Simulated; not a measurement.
Cr3+, configuration [Ar] 3d3.

Calculated with a radial shooting solver on a logarithmic mesh with Libxc functionals: scalar-relativistic Kohn-Sham, OLYP, spin-polarised, spherical densities, finite nucleus; open shells are filled with parallel spins first; Fermi nuclear charge, rms radius 3.6452 fm.

Energy parts (hartree):
total: -1049.08713
kinetic: 1059.82972
electron-nucleus: -2473.48398
Hartree: 412.70700
exchange-correlation: -48.13986

Orbitals (lengths in bohr, moments of r in powers of bohr; r(max) is where P^2 peaks):
| orbital | occ. | eigenvalue (hartree) | <r^4> | r(max) |
|---|---|---|---|---|
| 1s down | 1 | -217.5404 | 0.00007598 | 0.04162 |
| 1s up | 1 | -217.5399 | 0.00007598 | 0.04162 |
| 2s up | 1 | -26.05955 | 0.01807 | 0.2435 |
| 2s down | 1 | -26.00556 | 0.01789 | 0.2433 |
| 2p up | 3 | -22.14076 | 0.01416 | 0.1978 |
| 2p down | 3 | -22.10038 | 0.01398 | 0.1977 |
| 3s up | 1 | -4.20847 | 1.298 | 0.7722 |
| 3s down | 1 | -4.06981 | 1.326 | 0.7737 |
| 3p up | 3 | -3.14043 | 1.774 | 0.7902 |
| 3p down | 3 | -3.00306 | 1.860 | 0.7927 |
| 3d up | 3 | -1.49209 | 4.736 | 0.7893 |
| 3d down | 0 | -1.36478 | 6.029 | 0.8026 |

The highest occupied level is 3d up at -40.602 eV. Spin moment in Bohr magnetons: 3. For comparison, the ionisation energy in NIST's Atomic Spectra Database is 49.16 eV (semi-empirical). In exact Kohn-Sham theory the highest level is minus the ionisation energy, but local and semilocal functionals leave it too shallow, through self-interaction and a potential that decays too fast; potentials with the right tail come closer.

Cost: the run behind this needed 0.15 s of wall time on one thread (processor not recorded).
